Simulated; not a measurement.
Reaction (ligand exchange at the Al–F bond): `C[O][Al]([OH])[F]` + `O[SiH3]` → `C[O][Al]([OH])[O][SiH3]` + H–F

Gas-phase electronic energies from the program, PBE0-D4/def2-TZVP geometries. CCSD(T)/CBS is the MP2 limit (def2-TZVPP, def2-QZVPP) plus CCSD(T) − MP2 in def2-TZVPP, frozen cores. This one scheme is used for every species. Functionals use def2-TZVPP. B3LYP here is the variant with VWN-RPA as its local correlation; programs differ in this. HSE06 is defined as in plane-wave codes. Each species was taken in one conformer, which may not be the lowest.

**Question.** Is it downhill or uphill in electronic energy at CCSD(T)/CBS, and by how much? (An estimate is asked.)

**Answer.** Computed: Uphill: ΔE = +5.0 kcal/mol.

**Question.** What do these levels give: r2SCAN-D4, PBE0-D4, B3LYP-D4, HSE06-D4, ωB97M-V, BLYP, r2SCAN, B3LYP, r2SCANh, BHLYP, LC-ωPBE, SCS-MP2/def2-TZVPP? (Best estimate.)

**Answer.** Computed: r2SCAN-D4 6.1, PBE0-D4 5.3, B3LYP-D4 5.4, HSE06-D4 5.2, ωB97M-V 5.9, BLYP 8.1, r2SCAN 6.5, B3LYP 7.1, r2SCANh 6.2, BHLYP 6.2, LC-ωPBE 6.6, SCS-MP2/def2-TZVPP 5.2 kcal/mol.

Largest T1 diagnostic among the species: 0.012.

From BLYP to BHLYP (50 % exact exchange), in def2-TZVPP and without D4, ΔE moves by −1.9 kcal/mol. Leaving LDA and LC-ωPBE aside and taking each functional with its dispersion term where it has one, the values, not all of them listed here, spread over 1.8 kcal/mol, from BHLYP-D4 to B97M-V. LDA lies −1.3 kcal/mol from PBE without D4. In def2-TZVPP, CCSD(T) changes the Hartree–Fock value by −0.8 kcal/mol (the triples alone add −0.1 kcal/mol) and MP2 changes it by −0.8 kcal/mol.

Wall-clock times of runs on species here (2 to 13 atoms): BHLYP-D4/def2-TZVPP single point (4 runs), 0.2 to 4.2 s each on 2 threads, plus one NVIDIA H100 GPU for one of the runs; PBE0-D4/def2-TZVP vibrational analysis (4 runs), 1.2 s to 4 min each on 2 threads, plus one NVIDIA H100 GPU for one of the runs. The processor was AMD EPYC 7R13 (where recorded). Some hosts and some GPUs were shared with other jobs. The program was a development build.
